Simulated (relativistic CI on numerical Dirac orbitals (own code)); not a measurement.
Radial parameters of Pa⁸⁵⁺

Computed by Dirac-Coulomb-Breit CI, orbitals from a KLI potential per configuration, QED by a radiative potential, unscaled Slater integrals (own radial code, finite nucleus).

Slater integrals F^k, G^k are unscaled and averaged over j, outside the closed core 1s2; ζ comes from projecting the Hamiltonian with its Breit term on Σ l·s of the shell.

- 2s2.2p2: F^2(2p,2p) = 1.7969e+06, ζ(2p) = 2.0643e+07 cm⁻¹; <r>(2p) = 0.05124, <r^2>(2p) = 0.003238 (bohr units).
- 2s.2p3: F^2(2p,2p) = 1.7961e+06, G^1(2s,2p) = 1.9867e+06, ζ(2p) = 2.0619e+07 cm⁻¹; <r>(2s) = 0.05583, <r^2>(2s) = 0.00375, <r>(2p) = 0.05127, <r^2>(2p) = 0.003241 (bohr units).
- 2p4: F^2(2p,2p) = 1.7944e+06, ζ(2p) = 2.0596e+07 cm⁻¹; <r>(2p) = 0.05131, <r^2>(2p) = 0.003247 (bohr units).

Averages of the first 10 configurations, taken without configuration mixing, which lowers the lowest level and can move excited configurations by several eV; other configurations of the list can lie among them:

| Configuration | Parity | States | Average energy above the lowest level (eV) |
| --- | --- | --- | --- |
| 2s2.2p2 | even | 15 | 5084.3 |
| 2s.2p3 | odd | 40 | 8081.4 |
| 2p4 | even | 15 | 11161.4 |
| 2s2.2p.3s | odd | 12 | 19820.5 |
| 2p3.3s | odd | 40 | 25816.0 |
| 2s2.2p.3p | even | 36 | 20713.3 |
| 2p3.3p | even | 120 | 26690.5 |
| 2s2.2p.3d | odd | 60 | 21350.7 |
| 2p3.3d | odd | 200 | 27328.9 |
| 2s.2p2.3s | even | 60 | 22776.6 |

Cost: the run behind this needed 1.7 s (wall time) on one thread (processor not recorded).
